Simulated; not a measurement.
The gradient vanishes at this geometry of H6O2Si2 (point group C1).

```xyz
10

Si    -1.3449    -0.2597    -0.0909
O      0.2167    -0.2419    -0.5836
Si     1.7706    -0.2004    -0.0441
O     -1.7876     1.1375     0.6563
H     -2.1529    -0.4871    -1.3026
H     -1.5402    -1.3067     0.9240
H      2.6245    -0.8710    -1.0420
H      1.8817    -0.8981     1.2546
H      2.2090     1.2008     0.1157
H     -1.8768     1.9263     0.1124
```
Charge 0, spin multiplicity 1.

Problem. A frequency calculation with frozen-core MP2/def2-TZVP, restricted as run follows. What does it show?

Solution. Minimum. Harmonic wavenumbers (cm⁻¹): 42, 53, 102, 253, 342, 604 (the lowest ones).
